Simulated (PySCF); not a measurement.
These 3 structures share the formula C5H13NSi2. The calculation used PBE0-D3(BJ)/def2-SVP geometry optimisation, gas phase (PySCF). One conformer each; no zero-point energy, no entropy. No frequencies were run at this level. Point groups hold within 0.08 Å.

Task: Order them by energy at this level, lowest first, and give relative energies in kcal/mol.
A. `[CH2:1]=[CH:2][CH2:3][Si@H:4]1[CH2:5][CH2:6][SiH2:7][NH:8]1` with C1–C2–C3–Si4 99°, C2–C3–Si4–C5 58°, C3–Si4–C5–C6 148°, Si4–C5–C6–Si7 -36°, C5–C6–Si7–N8 29°, C6–Si7–N8–Si4 -10°
B. `[CH2:1]=[CH:2][CH2:3][N:4]1[SiH2:5][CH2:6][CH2:7][SiH2:8]1` with C1–C2–C3–N4 118°, C2–C3–N4–Si5 -53°, C3–N4–Si5–C6 -167°, N4–Si5–C6–C7 -31°, Si5–C6–C7–Si8 39°, C6–C7–Si8–N4 -31°
C. `[CH3:1][C:2]#[C:3][Si@H:4]([CH2:5][CH3:6])[NH:7][SiH3:8]` with C3–Si4–C5–C6 56°, C3–Si4–N7–Si8 -100°

Result: A (0.0), B (15.7), C (30.3).

As drawn, the lowest has a C=C bond outside aromatic rings, which the highest lacks; the highest has a C≡C bond, which the lowest lacks.

```
               SMILES      E (Eh)  E rel (kcal/mol)  dipole (D)  point group       A, B, C (MHz)
C=CC[Si@H]1CC[SiH2]N1  -831.24389               0.0        0.36           C1  3573, 729.2, 654.1
C=CCN1[SiH2]CC[SiH2]1  -831.21895              15.7        0.25           C1  2594, 950.5, 749.5
CC#C[Si@H](CC)N[SiH3]  -831.19558              30.3        2.05           C1  1401, 787.8, 529.6
```

Task: How do the relative energies change in single points at PBE0/pcSseg-1 (no added dispersion term) on the same geometries?

Result: 
```
               SMILES  PBE0-D3(BJ)/def2-SVP (kcal/mol)  PBE0/pcSseg-1 (kcal/mol)  shift
C=CC[Si@H]1CC[SiH2]N1                              0.0                       0.0    0.0
C=CCN1[SiH2]CC[SiH2]1                             15.7                      16.6   +0.9
CC#C[Si@H](CC)N[SiH3]                             30.3                      27.0   -3.3
```

Each column counts from its own lowest isomer. The order is unchanged; the largest shift is 3.3 kcal/mol.

Wall time of the runs with 21 atoms in the input: PBE0/pcSseg-1 NMR shielding (3 runs), 38 s to 2 min each; PBE0-D3(BJ)/def2-SVP geometry optimisation (3 runs), 2.5 to 13 min each. They ran on one thread of Arm Neoverse N1 or Intel Xeon Platinum 8488C. Each time covers all that its run computed. The hosts were shared with other jobs.
